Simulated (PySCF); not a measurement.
PySCF input for Al(F)2(OH)(NH3) (AlF₂H₄NO), SMILES N.[OH][Al]([F])[F] (of its parts, which are bonded in the computed structure), neutral, multiplicity 1, r2SCAN-D4/def2-SVP. Geometry: r2SCAN-D4/def2-SVP. One conformer was computed; it need not be the lowest.

```python
import numpy as np
from pyscf import gto, scf, dft, df
from pyscf.hessian import thermo

mol = gto.M(
    atom='''
    Al   -0.02374599   -0.25495139   -0.00000001
    F     0.78002459   -0.68972966   -1.40661487
    F     0.78002463   -0.68972966    1.40661486
    O    -1.73708235   -0.20740102    0.00000002
    H    -2.32016787   -0.96870169    0.00000002
    N     0.23992911    1.72847794   -0.00000000
    H    -0.68744928    2.16117259    0.00000001
    H     0.74651358    2.04844682    0.82814525
    H     0.74651357    2.04844682   -0.82814528
    ''',
    basis='def2-SVP',
    charge=0,
    spin=0,
    max_memory=1600,
    verbose=3,
)
mf = dft.RKS(mol, xc='r2scan').density_fit(auxbasis='def2-universal-jkfit')
mf.disp = 'd4'
mf.grids.level = 4
mf.conv_tol = 1e-11
mf.max_cycle = 100
mf.kernel()

# [left out here: the lines that compute and print the analytic Hessian (its translational invariance restored by hand, since the grid's response is missing), thermochemistry and intensities]
```

Output:

```
converged SCF energy = -574.246131025657

WARN: MGGA Hessian is sensitive to dft grids. grids.level 4 may not be dense enough.


WARN: DFTD4 does not support analytical Hessian, using finite difference.


WARN: Mole.unit (angstrom) is changed to Bohr

Mode                                 0                   1                   2
Irrep
Freq [cm^-1]                      120.7918            141.3228            141.9262
Reduced mass [au]                   3.0113              3.3501              1.0542
Force const [Dyne/A]                0.0259              0.0394              0.0125
Char temp [K]                     173.7925            203.3321            204.2002
Normal mode                   x     y     z       x     y     z       x     y     z
       0  Al                 0.00  0.00 -0.03    0.04  0.00 -0.00   -0.00 -0.00 -0.00
       1   F                -0.03 -0.10 -0.01    0.02 -0.07  0.01   -0.02 -0.02 -0.01
       2   F                 0.03  0.10 -0.01    0.02 -0.07 -0.01    0.02  0.02 -0.01
       3   O                 0.00  0.00 -0.03    0.04  0.12  0.00   -0.00 -0.00  0.01
       4   H                -0.00  0.00 -0.31   -0.02  0.16  0.00    0.00 -0.00  0.00
       5   N                -0.00  0.00  0.12   -0.13  0.03  0.00    0.00 -0.00  0.02
       6   H                -0.00 -0.00  0.29   -0.24 -0.20 -0.00    0.00  0.00 -0.52
       7   H                 0.08 -0.17  0.14   -0.21  0.15 -0.00   -0.49  0.02  0.32
       8   H                -0.08  0.17  0.14   -0.21  0.15  0.00    0.49 -0.02  0.32
Mode                                 3                   4                   5
Irrep
Freq [cm^-1]                      197.1673            247.4499            262.1807
Reduced mass [au]                   1.2693             11.5856              5.2626
Force const [Dyne/A]                0.0291              0.4180              0.2131
Char temp [K]                     283.6799            356.0253            377.2197
Normal mode                   x     y     z       x     y     z       x     y     z
       0  Al                 0.00  0.00  0.05   -0.07  0.01  0.00    0.00 -0.00  0.06
       1   F                -0.05  0.03  0.01    0.09 -0.02  0.10   -0.08  0.01  0.02
       2   F                 0.05 -0.03  0.01    0.09 -0.02 -0.10    0.08 -0.01  0.02
       3   O                 0.00  0.00 -0.02   -0.08  0.02 -0.00    0.00  0.00 -0.17
       4   H                -0.00  0.00 -0.84   -0.07  0.02  0.00   -0.00  0.00  0.36
       5   N                -0.00  0.00 -0.03   -0.01  0.01  0.00   -0.00 -0.00  0.02
       6   H                -0.00 -0.00 -0.11    0.05  0.13 -0.00   -0.00 -0.00  0.01
       7   H                 0.01  0.14 -0.09    0.04 -0.06 -0.00    0.03  0.06 -0.02
       8   H                -0.01 -0.14 -0.09    0.04 -0.06  0.00   -0.03 -0.06 -0.02
Mode                                 6                   7                   8
Irrep
Freq [cm^-1]                      283.3585            494.5308            580.0416
Reduced mass [au]                   5.0562              3.7299              1.5804
Force const [Dyne/A]                0.2392              0.5374              0.3133
Char temp [K]                     407.6898            711.5198            834.5507
Normal mode                   x     y     z       x     y     z       x     y     z
       0  Al                 0.02  0.09  0.00   -0.02 -0.11  0.00    0.00 -0.04 -0.00
       1   F                -0.03 -0.07  0.03    0.01  0.00 -0.02    0.02 -0.00 -0.04
       2   F                -0.03 -0.07 -0.03    0.01  0.00  0.02    0.02 -0.00  0.04
       3   O                 0.02 -0.09 -0.00   -0.01 -0.01 -0.00   -0.10  0.08  0.00
       4   H                 0.20 -0.23  0.00   -0.27  0.19 -0.00    0.60 -0.49 -0.00
       5   N                 0.02  0.12 -0.00    0.02  0.17 -0.00    0.00  0.03 -0.00
       6   H                 0.03  0.14  0.00    0.04  0.20  0.00    0.01  0.06  0.00
       7   H                 0.02  0.13 -0.00    0.02  0.19 -0.01    0.01  0.03 -0.00
       8   H                 0.02  0.13  0.00    0.02  0.19  0.01    0.01  0.03  0.00
Mode                                 9                  10                  11
Irrep
Freq [cm^-1]                      632.1493            639.9508            695.0229
Reduced mass [au]                   1.3472              1.3841              5.9149
Force const [Dyne/A]                0.3172              0.3340              1.6834
Char temp [K]                     909.5220            920.7467            999.9832
Normal mode                   x     y     z       x     y     z       x     y     z
       0  Al                 0.00 -0.00 -0.00    0.01  0.01  0.00   -0.00 -0.07  0.00
       1   F                 0.02 -0.03 -0.03    0.01 -0.02 -0.04   -0.05  0.04  0.09
       2   F                -0.02  0.03 -0.03    0.01 -0.02  0.04   -0.05  0.04 -0.09
       3   O                 0.00  0.00  0.01    0.04  0.02 -0.00    0.12  0.03 -0.00
       4   H                 0.00  0.00  0.07   -0.01  0.06 -0.00    0.31 -0.12 -0.00
       5   N                -0.00  0.00  0.11   -0.11  0.01 -0.00   -0.02  0.01 -0.00
       6   H                 0.00  0.00 -0.18    0.18  0.63  0.00    0.03  0.10  0.00
       7   H                 0.07  0.56 -0.15    0.14 -0.34 -0.02    0.02 -0.02 -0.01
       8   H                -0.07 -0.56 -0.15    0.14 -0.34  0.02    0.02 -0.02  0.01
Mode                                12                  13                  14
Irrep
Freq [cm^-1]                      901.0296            916.5486           1195.7302
Reduced mass [au]                  14.7351              9.7795              1.2222
Force const [Dyne/A]                7.0482              4.8404              1.0296
Char temp [K]                    1296.3810           1318.7094           1720.3895
Normal mode                   x     y     z       x     y     z       x     y     z
       0  Al                -0.00  0.00 -0.14    0.14 -0.02 -0.00    0.00  0.01 -0.00
       1   F                -0.05  0.03  0.09   -0.03  0.01  0.05    0.00  0.00 -0.00
       2   F                 0.05 -0.03  0.09   -0.03  0.01 -0.05    0.00  0.00  0.00
       3   O                 0.00  0.00  0.01   -0.13 -0.01  0.00   -0.00  0.00 -0.00
       4   H                 0.00 -0.00  0.00   -0.19  0.03  0.00   -0.01  0.01 -0.00
       5   N                 0.00  0.00  0.02   -0.02  0.00  0.00   -0.01 -0.12  0.00
       6   H                -0.00 -0.00 -0.04    0.03  0.11 -0.00    0.24  0.47  0.00
       7   H                 0.01  0.10 -0.03    0.03 -0.06 -0.01   -0.07  0.48 -0.17
       8   H                -0.01 -0.10 -0.03    0.03 -0.06  0.01   -0.07  0.48  0.17
Mode                                15                  16                  17
Irrep
Freq [cm^-1]                     1618.8754           1622.0847           3459.5666
Reduced mass [au]                   1.0545              1.0560              1.0287
Force const [Dyne/A]                1.6283              1.6371              7.2541
Char temp [K]                    2329.2012           2333.8187           4977.5461
Normal mode                   x     y     z       x     y     z       x     y     z
       0  Al                -0.00  0.00  0.00    0.00 -0.00  0.00    0.00  0.00  0.00
       1   F                -0.00  0.00 -0.00    0.00  0.00 -0.00    0.00 -0.00 -0.00
       2   F                -0.00  0.00  0.00   -0.00 -0.00 -0.00    0.00 -0.00  0.00
       3   O                -0.00 -0.00  0.00    0.00  0.00  0.00   -0.00 -0.00  0.00
       4   H                 0.00 -0.00  0.00   -0.00  0.00  0.00    0.00 -0.00 -0.00
       5   N                -0.06  0.00  0.00    0.00 -0.00  0.06   -0.00  0.04 -0.00
       6   H                -0.17 -0.25 -0.00    0.00  0.00 -0.74    0.56 -0.24  0.00
       7   H                 0.52  0.10 -0.38    0.36 -0.26 -0.07   -0.27 -0.15 -0.45
       8   H                 0.52  0.10  0.38   -0.36  0.26 -0.07   -0.27 -0.15  0.45
Mode                                18                  19                  20
Irrep
Freq [cm^-1]                     3590.3396           3598.0640           3961.3485
Reduced mass [au]                   1.0920              1.0920              1.0679
Force const [Dyne/A]                8.2937              8.3295              9.8732
Char temp [K]                    5165.6994           5176.8129           5699.4985
Normal mode                   x     y     z       x     y     z       x     y     z
       0  Al                 0.00 -0.00  0.00   -0.00 -0.00 -0.00   -0.00  0.00  0.00
       1   F                 0.00 -0.00 -0.00    0.00 -0.00 -0.00   -0.00 -0.00  0.00
       2   F                 0.00 -0.00  0.00   -0.00  0.00 -0.00   -0.00 -0.00 -0.00
       3   O                 0.00  0.00  0.00   -0.00 -0.00 -0.00    0.04  0.05 -0.00
       4   H                -0.00 -0.00 -0.00    0.00  0.00  0.00   -0.60 -0.76 -0.00
       5   N                 0.08 -0.00  0.00    0.00 -0.00 -0.08   -0.00 -0.00 -0.00
       6   H                -0.67  0.32  0.00   -0.00  0.00 -0.01    0.00 -0.00 -0.00
       7   H                -0.20 -0.13 -0.34    0.34  0.21  0.54    0.00  0.00 -0.00
       8   H                -0.20 -0.13  0.34   -0.34 -0.21  0.54    0.00  0.00  0.00
temperature 298.1500 [K]
pressure 101325.00 [Pa]
Rotational constants [GHz] 3.38648 3.25730 3.17764
Symmetry number 1
Zero-point energy (ZPE) 0.05764 [Eh]   151324.494 [J/mol]
                           tot       elec      trans        rot        vib
Entropy [J/mol/K]       353.993      0.000    166.057    111.376     76.561
Cv [J/mol/K]            105.204      0.000     12.472     12.472     80.260
Cp [J/mol/K]            113.518      0.000     20.786     12.472     80.260
Internal energy [J/mol]                      3718.434   3718.434 164194.215
Internal energy [Eh]   -574.18076  -574.24613
Enthalpy [J/mol]                             6197.391   3718.434 164194.215
Enthalpy [Eh]          -574.17982
Gibbs free energy [J/mol]                  -43312.441 -29488.210 141367.653
Gibbs free energy [Eh] -574.22002
static polarisability / bohr^3: [[28.584  1.165 -0.   ]
 [ 1.166 27.081 -0.   ]
 [ 0.     0.    25.595]]
largest difference of analytic and finite-field dipole derivatives / e: 0.000734030890927162
mode   freq/cm-1   IR/(km/mol)   Raman/(A^4/amu)   depolarisation
   1      120.79         0.360             0.397            0.750
   2      141.32        11.751             0.113            0.522
   3      141.93         0.270             0.003            0.750
   4      197.17        77.434             1.924            0.750
   5      247.45        17.681             0.544            0.749
   6      262.18        90.554             0.385            0.750
   7      283.36        90.478             0.600            0.673
   8      494.53        37.975             1.177            0.067
   9      580.04       153.401             2.893            0.178
  10      632.15        17.640             0.889            0.750
  11      639.95        27.549             0.968            0.704
  12      695.02        79.046             3.059            0.089
  13      901.03       166.377             0.057            0.750
  14      916.55       178.746             0.780            0.385
  15     1195.73       226.730             0.313            0.432
  16     1618.88        26.276             7.040            0.747
  17     1622.08        26.800             6.053            0.750
  18     3459.57        19.809            82.416            0.007
  19     3590.34        76.207            32.827            0.735
  20     3598.06        70.116            37.317            0.750
  21     3961.35        73.585           104.020            0.268
max |gradient| / (hartree/bohr): 0.0002512084648211831
APT charges: [ 1.7981 -0.6753 -0.6753 -0.9025  0.3005 -0.5405  0.2426  0.2286  0.2286]
```

The calculation finished and met its thresholds.

Cost: around 11 core-minutes (rough).
